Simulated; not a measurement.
Reaction (ligand exchange at a Ga–C bond): `O=[CH][GaH][SiH3]` + NH₃ → `[NH2][GaH][SiH3]` + `C=O`

Program: an electronic-structure code. Geometries: PBE0-D4/def2-TZVP. ΔE: electronic, gas phase. CCSD(T)/CBS is the MP2 limit (def2-TZVPP, def2-QZVPP) plus CCSD(T) − MP2 in def2-TZVPP, frozen cores. This one scheme is used for every species. For Ga outer-core shells are correlated without core-valence functions, which leaves a few kJ/mol of doubt a bond. Scalar relativity is left out up to krypton. Each species was taken in one conformer, which may not be the lowest.

`O=[CH][GaH][SiH3]`:

Z-matrix (Å, degrees):
```
Si
Ga 1 2.410
H 1 1.487 2 111.9
H 1 1.491 2 108.3 3 -118.9
H 1 1.488 2 112.0 3 122.4
C 2 2.015 1 119.2 3 8.3
H 2 1.571 1 123.6 3 -161.3
O 6 1.210 2 110.5 1 -81.6
H 6 1.115 2 130.3 1 98.5
```

NH₃:

Cartesian coordinates in Å:
```
N -0.048 0.130 0.246
H 0.532 -0.692 0.361
H -0.909 -0.173 -0.193
H 0.424 0.736 -0.414
```

`[NH2][GaH][SiH3]`:

Cartesian coordinates in Å:
```
N 1.744 0.748 -0.547
Ga 0.433 0.507 0.687
Si -1.468 -0.802 0.018
H 2.585 1.276 -0.381
H 1.717 0.369 -1.478
H 0.685 1.188 2.076
H -1.627 -1.998 0.892
H -1.344 -1.280 -1.388
H -2.725 -0.009 0.120
```

`C=O`:

```xyz
4

C     0.001    0.004    0.003
O    -0.338   -0.872   -0.737
H     0.624   -0.193    0.900
H    -0.287    1.061   -0.165
```

```csv
species,CCSD(T)/CBS(def2) energy (Eh)
`O=[CH][GaH][SiH3]`,-2329.19824
NH₃,-56.50880
`[NH2][GaH][SiH3]`,-2271.34304
`C=O`,-114.39408
```

Task: Work out ΔE.

Result: ΔE = (-2271.34304) + (-114.39408) − (-2329.19824) − (-56.50880) = -0.03008 Eh = -79.0 kJ/mol.

Largest T1 diagnostic among the species: 0.017.

Leaving LDA and LC-ωPBE aside and taking each functional with its dispersion term where it has one, the values, not all of them listed here, spread over 14.7 kJ/mol, from BHLYP-D4 to revPBE-D4. LDA lies −6.0 kJ/mol from PBE without D4. From PBE to PBE0 (25 % exact exchange), in def2-TZVPP and without D4, ΔE moves by −6.1 kJ/mol.

Wall times of runs on species here (4 to 9 atoms): revPBE-D4/def2-TZVPP single point (4 runs), 0.35 to 2.5 s each; BHLYP-D4/def2-TZVPP single point (4 runs), 0.35 to 3.9 s each; MP2/def2-QZVPP single point (2 runs), 22 to 23 s each; PBE0-D4/def2-TZVP vibrational analysis (4 runs), 4 s to 2 min each. They ran on 2 to 4 threads of various AMD EPYC and Arm Neoverse processors (where recorded). Some hosts were shared with other jobs. The program was a development build.
